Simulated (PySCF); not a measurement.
Isomers of C3H13GeNSi, from PySCF, PBE0-D3(BJ)/def2-SVP geometry optimisation, gas phase. One conformer each, no zero-point energy, no frequencies.

Problem. Which is lowest in electronic energy at this level?
A. `[CH3:1][CH2:2][CH2:3][N:4]([SiH3:5])[GeH3:6]` with C1–C2–C3–N4 -179°, C2–C3–N4–Si5 92°: A = 1988, B = 1121, C = 767.3 MHz, dipole 0.92 D
B. `[CH3:1][CH2:2][CH2:3][GeH2:4][NH:5][SiH3:6]` with C1–C2–C3–Ge4 -176°, C2–C3–Ge4–N5 58°, C3–Ge4–N5–Si6 49°: A = 1962, B = 1154, C = 790.5 MHz, dipole 0.89 D
C. `[CH3:1][CH:2]([CH3:3])[N:4]([SiH3:5])[GeH3:6]` with C1–C2–N4–Si5 133°: A = 1822, B = 1487, C = 1004 MHz, dipole 1.04 D
D. `[CH3:1][CH2:2][SiH2:3][GeH2:4][NH:5][CH3:6]` with C1–C2–Si3–Ge4 -49°, C2–Si3–Ge4–N5 -32°, Si3–Ge4–N5–C6 -64°: A = 2133, B = 1241, C = 1017 MHz, dipole 1.03 D

Solution. B. That is `CC[CH2][GeH2][NH][SiH3]`, 9.8 kcal/mol below the next.

| SMILES | mapped SMILES | E (Eh) | relative (kcal/mol) | relative (kJ/mol) | dipole (D) |
| --- | --- | --- | --- | --- | --- |
| CC[CH2][GeH2][NH][SiH3] | [CH3:1][CH2:2][CH2:3][GeH2:4][NH:5][SiH3:6] | -2542.35115 | 0.0 | 0.0 | 0.89 |
| CC(C)[N]([SiH3])[GeH3] | [CH3:1][CH:2]([CH3:3])[N:4]([SiH3:5])[GeH3:6] | -2542.33555 | 9.8 | 40.9 | 1.04 |
| CCC[N]([SiH3])[GeH3] | [CH3:1][CH2:2][CH2:3][N:4]([SiH3:5])[GeH3:6] | -2542.33323 | 11.2 | 47.0 | 0.92 |
| CC[SiH2][GeH2][NH]C | [CH3:1][CH2:2][SiH2:3][GeH2:4][NH:5][CH3:6] | -2542.33061 | 12.9 | 53.9 | 1.03 |

As drawn, the highest has an Si–C bond, which the lowest lacks.

Timing: 4 timed runs behind this (PBE0-D3(BJ)/def2-SVP geometry optimisation; inputs of 19 atoms) needed 2.8 to 3.2 min of wall time each, on one thread of Arm Neoverse V1 or Arm Neoverse V2 (where recorded). Some hosts were shared with other jobs, which can slow a run.
